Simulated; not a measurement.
Values are calculated unless marked as measured or tabulated.
No54+, 48 electrons, occupied as [Kr] 4d10 4f2.

Code: a radial shooting solver on a logarithmic mesh with Libxc functionals. Model: scalar-relativistic Kohn-Sham, r2SCAN, spin-polarised, spherical densities, finite nucleus; open shells are filled with parallel spins first (spin-orbit coupling, left out, can overturn this in heavy ions); meta-GGA in the generalised Kohn-Sham scheme; Fermi nuclear charge, rms radius 5.9 fm (estimated from 0.836 A^(1/3) + 0.57 fm).

Energy parts (hartree):
part                       energy
total                 -34476.9638
kinetic                43072.3128
electron-nucleus      -84293.7869
Hartree                 7200.9993
exchange-correlation    -456.4890

Orbitals (lengths in bohr, moments of r in powers of bohr; r(max) is where P^2 peaks):
orbital,occ.,eigenvalue (hartree),<r^4>,<1/r>,r(max)
1s up,1,-5616.280,1.106e-07,149.8,0.006631
1s down,1,-5616.280,1.106e-07,149.8,0.006631
2s up,1,-1176.370,0.00001431,35.42,0.04083
2s down,1,-1176.367,0.00001431,35.42,0.04083
2p up,3,-956.7387,0.00001473,27.63,0.03612
2p down,3,-956.7337,0.00001473,27.63,0.03612
3s up,1,-379.6031,0.0004887,12.99,0.1162
3s down,1,-379.3983,0.0004879,12.99,0.1162
3p up,3,-319.5170,0.0006302,10.85,0.1216
3p down,3,-319.2893,0.0006291,10.86,0.1215
3d up,5,-276.1288,0.0004882,9.908,0.09999
3d down,5,-275.9512,0.0004869,9.914,0.09994
4s up,1,-165.7568,0.007777,6.010,0.2512
4s down,1,-165.4805,0.007800,6.002,0.2512
4p up,3,-144.6214,0.01051,5.221,0.2700
4p down,3,-144.3774,0.01055,5.214,0.2701
4d up,5,-127.4282,0.01128,4.796,0.2676
4d down,5,-127.1755,0.01132,4.789,0.2678
4f up,2,-112.3658,0.008455,4.507,0.2204
4f down,0,-112.0423,0.008503,4.503,0.2205

The highest occupied level is 4f up at -3057.6 eV. The electron density at the nucleus is 1.634e+07 e/bohr^3 (large components only). The spin density at the nucleus is -66.8 e/bohr^3 (1s 0.1, 2s -17.7, 3s -284.8, 4s 235.6). For comparison, the ionisation energy in NIST's Atomic Spectra Database is 3050 eV (theoretical). In exact Kohn-Sham theory the highest level is minus the ionisation energy, but local and semilocal functionals leave it too shallow, through self-interaction and a potential that decays too fast; potentials with the right tail come closer.

Run time: the calculation behind this took 0.19 s (wall time) on one thread (processor not recorded).
